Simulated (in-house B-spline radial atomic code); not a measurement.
## Ionising Rf⁷⁺ with different functionals

Computed with an all-electron radial atomic-structure program (B-spline basis): scalar-relativistic (spin-free X2C) Hamiltonian, Fermi nucleus of rms radius 5.95324 fm, spin-polarised at highest spin, spherical fractional occupations for the functionals, the average over the highest-spin determinants for Hartree-Fock. The ionisation energy is the difference of two self-consistent energies, [Rn] 5f11 → [Rn] 5f10, without Breit or QED terms; ε is the level of the shell that loses the electron (its least bound occupied spin orbital). There is no spin-orbit coupling in this Hamiltonian.

Hybrids are left out here: with spherical fractional occupations of an open shell their exact exchange keeps a self-interaction that integer-occupation calculations don't have.

```json
{"method": "Hartree-Fock", "rung": "Hartree-Fock", "ΔSCF (eV)": "123.16", "-ε(5f) (eV)": "126.07"}
{"method": "LDA VWN5", "rung": "LDA", "ΔSCF (eV)": "126.54", "-ε(5f) (eV)": "115.73"}
{"method": "LDA PW92", "rung": "LDA", "ΔSCF (eV)": "126.53", "-ε(5f) (eV)": "115.72"}
{"method": "LDA exchange-only", "rung": "LDA", "ΔSCF (eV)": "?", "-ε(5f) (eV)": "?"}
{"method": "PBE", "rung": "GGA", "ΔSCF (eV)": "?", "-ε(5f) (eV)": "?"}
{"method": "PBEsol", "rung": "GGA", "ΔSCF (eV)": "126.25", "-ε(5f) (eV)": "115.45"}
{"method": "BLYP", "rung": "GGA", "ΔSCF (eV)": "125.86", "-ε(5f) (eV)": "115.08"}
{"method": "RPBE", "rung": "GGA", "ΔSCF (eV)": "126.14", "-ε(5f) (eV)": "115.35"}
{"method": "PW91", "rung": "GGA", "ΔSCF (eV)": "126.28", "-ε(5f) (eV)": "115.49"}
{"method": "BP86", "rung": "GGA", "ΔSCF (eV)": "126.31", "-ε(5f) (eV)": "115.51"}
{"method": "AM05", "rung": "GGA", "ΔSCF (eV)": "126.33", "-ε(5f) (eV)": "115.52"}
{"method": "OLYP", "rung": "GGA", "ΔSCF (eV)": "126.91", "-ε(5f) (eV)": "116.09"}
{"method": "TPSS", "rung": "meta-GGA", "ΔSCF (eV)": "126.03", "-ε(5f) (eV)": "115.26"}
{"method": "SCAN", "rung": "meta-GGA", "ΔSCF (eV)": "126.03", "-ε(5f) (eV)": "115.31"}
{"method": "r2SCAN", "rung": "meta-GGA", "ΔSCF (eV)": "126.06", "-ε(5f) (eV)": "115.37"}
{"method": "M06-L", "rung": "meta-GGA", "ΔSCF (eV)": "126.04", "-ε(5f) (eV)": "115.33"}
{"method": "revTPSS", "rung": "meta-GGA", "ΔSCF (eV)": "126.08", "-ε(5f) (eV)": "115.30"}
```

(1) What does PBE give?

(2) What does LDA exchange-only give?

(3) How do they compare with the NIST value?

## Answers

(1) ΔSCF 126.19 eV, and -ε(5f) = 115.40 eV.

(2) ΔSCF 124.29 eV, and -ε(5f) = 113.54 eV.

(3) NIST lists 119 eV ± 2.1 (tabulated theory, ground level to ground level). Errors run from +4.16 to +7.91 eV. The correlated functionals all miss on the same side by more than they spread, so the cause is common to them (spin-orbit coupling, Breit-QED terms, multiplet and fine-structure energies, or a listed next ion that isn't the cheapest removal here) and closeness doesn't rank the functionals. Hartree-Fock also lacks correlation.

Timing: 17 timed runs behind this took 0.39 to 4.5 s of wall time each (median 0.44 s), on one thread (processor not recorded).
